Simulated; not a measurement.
Polarisability of the nobelium ion No3+, [Rn] 5f13, at imaginary frequency. Method: scalar-relativistic Kohn-Sham, LB94 model potential, spin-polarised, spherical densities, finite nucleus; open shells are filled with parallel spins first (spin-orbit coupling, left out, can overturn this in heavy ions); Fermi nuclear charge, rms radius 5.9 fm (estimated from 0.836 A^(1/3) + 0.57 fm); computed with a radial shooting solver on a logarithmic mesh with Libxc functionals. Response by self-consistent Sternheimer equations with the Hartree and adiabatic LDA kernel, the relativistic mass of each level held fixed and spin-orbit coupling left out.

| w (hartree) | alpha1(iw) (bohr^3) |
|---|---|
| 0.00266 | 6.076 |
| 0.0143 | 6.075 |
| 0.0360 | 6.069 |
| 0.0697 | 6.050 |
| 0.118 | 6.004 |
| 0.186 | 5.904 |
| 0.280 | 5.715 |
| 0.413 | 5.391 |
| 0.605 | 4.889 |
| 0.892 | 4.175 |
| 1.35 | 3.249 |
| 2.12 | 2.205 |
| 3.59 | 1.233 |
| 6.94 | 0.5049 |
| 17.5 | 0.1165 |

Static values: alpha1 = 6.076 bohr^3 (0.9004 angstrom^3; uncoupled 13.31). C6 = 41.97, triple-dipole C9 = 174.4 atomic units. One-pole (London) frequency 4 C6 / (3 alpha1^2) = 1.516 hartree, against 1.659 for minus the highest occupied eigenvalue.

Run time: the calculation behind this took 3 s of wall time on one thread (processor not recorded).
